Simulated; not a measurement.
Reactions of `N[SiH](N)N`.

Computed with an electronic-structure code on PBE0-D4/def2-TZVP structures; ΔE is electronic, products minus reactants. CCSD(T)/CBS adds triple-zeta CCSD(T) − MP2 to the extrapolated MP2 energy (def2 sets, frozen cores). This one scheme is used for every species. Functionals use def2-TZVPP. For Ga, Ge outer-core shells are correlated without core-valence functions, which leaves a few kJ/mol of doubt a bond. Scalar relativity is left out up to krypton. Each species was taken in one conformer, which may not be the lowest.

| reaction | RPA@PBE/def2-TZVPP (kJ/mol) | r2SCAN-D4 (kJ/mol) | CCSD/CBS(def2) (kJ/mol) | B2PLYP (kJ/mol) | CCSD(T)/CBS(def2) (kJ/mol) |
| --- | --- | --- | --- | --- | --- |
| `N[SiH](N)N` + `[CH3][GeH]([Cl])[Cl]` → `N[Si](N)(N)Cl` + `[CH3][GeH2][Cl]` | -26 | -34 | -34 | -30 | -33 |
| `N[SiH](N)N` + SiH₄ → `N[SiH](N)[SiH3]` + NH₃ | 80 | 74 | 81 | 84 | 79 |
| `N[SiH](N)N` + CH₃NH₂ → `NC[SiH](N)N` + NH₃ | 78 | 79 | 83 | 85 | 80 |
| `N[SiH](N)N` + `NCS` → `N[SiH](N)S` + `NCN` | 3 | 0 | 5 | 4 | 4 |
| `N[SiH](N)N` + `[F][GaH][Cl]` → `N[SiH](N)[Ga]([F])[Cl]` + NH₃ | 43 | 37 | 43 | 43 | 40 |
| `N[SiH](N)N` + `OC1=C(F)C1` → `N[Si](N)(N)F` + `OC1=CC1` | -260 | -269 | -282 | -272 | -278 |

Largest T1 diagnostic: 0.013, for `[F][GaH][Cl]`.

Wall times of runs on species here: PBE0-D4/def2-TZVP vibrational analysis (17 runs), 7.5 s to 3.6 min each. They ran on 2 to 4 threads of various AMD EPYC, Arm Neoverse and Intel Xeon processors (where recorded), plus one NVIDIA H100 GPU for one of the runs. Some shared hosts and GPUs; development build.
